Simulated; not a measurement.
`C=C[SiH2][AlH2]` + NH₃ → `N[SiH2][AlH2]` + `C=C`  (ligand exchange at the Si–C bond)

Isolated molecules relaxed with PBE0-D4/def2-TZVP; ΔE leaves out vibrations. CBS: MP2 limit from def2 TZ/QZ plus the TZ coupled-cluster correction, frozen cores. This one scheme is used for every species. Functionals use def2-TZVPP. B3LYP here is the variant with VWN-RPA as its local correlation; programs differ in this. HSE06 is defined as in plane-wave codes. Each species was taken in one conformer, which may not be the lowest.

```json
{"level": "PBE-D4", "ΔE (kcal/mol)": "-6.6", "difference from CCSD(T)/CBS": "1.8"}
{"level": "revPBE-D4", "ΔE (kcal/mol)": "-6.3", "difference from CCSD(T)/CBS": "2.1"}
{"level": "r2SCAN-D4", "ΔE (kcal/mol)": "-7.9", "difference from CCSD(T)/CBS": "0.5"}
{"level": "B97M-V", "ΔE (kcal/mol)": "-8.1", "difference from CCSD(T)/CBS": "0.3"}
{"level": "B3LYP-D4", "ΔE (kcal/mol)": "-8.7", "difference from CCSD(T)/CBS": "-0.3"}
{"level": "HSE06-D4", "ΔE (kcal/mol)": "-7.4", "difference from CCSD(T)/CBS": "1.0"}
{"level": "ωB97X-V", "ΔE (kcal/mol)": "-9.0", "difference from CCSD(T)/CBS": "-0.6"}
{"level": "B2PLYP", "ΔE (kcal/mol)": "-9.2", "difference from CCSD(T)/CBS": "-0.8"}
{"level": "PBE-QIDH", "ΔE (kcal/mol)": "-8.3", "difference from CCSD(T)/CBS": "0.1"}
{"level": "BLYP", "ΔE (kcal/mol)": "-9.1", "difference from CCSD(T)/CBS": "-0.7"}
{"level": "B3LYP", "ΔE (kcal/mol)": "-9.6", "difference from CCSD(T)/CBS": "-1.2"}
{"level": "r2SCANh", "ΔE (kcal/mol)": "-8.3", "difference from CCSD(T)/CBS": "0.1"}
{"level": "HSE06", "ΔE (kcal/mol)": "-7.9", "difference from CCSD(T)/CBS": "0.5"}
{"level": "CCSD/def2-SVP", "ΔE (kcal/mol)": "-8.2", "difference from CCSD(T)/CBS": "0.2"}
{"level": "CCSD/def2-TZVPP", "ΔE (kcal/mol)": "-8.9", "difference from CCSD(T)/CBS": "-0.5"}
{"level": "CCSD(T)/def2-TZVPP", "ΔE (kcal/mol)": "-8.2", "difference from CCSD(T)/CBS": "0.2"}
{"level": "CCSD(T)/CBS", "ΔE (kcal/mol)": "-8.4", "difference from CCSD(T)/CBS": "0"}
```

Largest T1 diagnostic among the species: 0.012.

In def2-TZVPP, CCSD(T) changes the Hartree–Fock value by +3.5 kcal/mol (the triples alone add +0.7 kcal/mol) and MP2 changes it by +3.6 kcal/mol. The D4 term adds +0.9 kcal/mol with B3LYP and +0.5 kcal/mol with PBE0; it sums over pairs of atoms, weighted by their polarisabilities, and B3LYP, whose exchange is more repulsive, gets the larger term.

CCSD(T)/CBS has its own doubt, a few kJ/mol and more with outer-core shells, so smaller differences from it don't rank the levels.

Wall times of runs on species here (4 to 11 atoms): revPBE-D4/def2-TZVPP single point (4 runs), 0.45 to 3.2 s each; PBE0-D4/def2-TZVPP single point (4 runs), 0.46 to 4.3 s each; B3LYP-D4/def2-TZVPP single point (4 runs), 0.83 to 7.5 s each; B97M-V/def2-TZVPP single point (4 runs), 1.2 to 15 s each; PBE0-D4/def2-TZVP relaxation (4 runs), 2.4 s to 2.1 min each; PBE0-D4/def2-TZVP vibrational analysis (4 runs), 7.5 s to 3.4 min each. They ran on 2 threads of various AMD EPYC and Arm Neoverse processors. The hosts were shared, so the times are rough. The program was a development build.
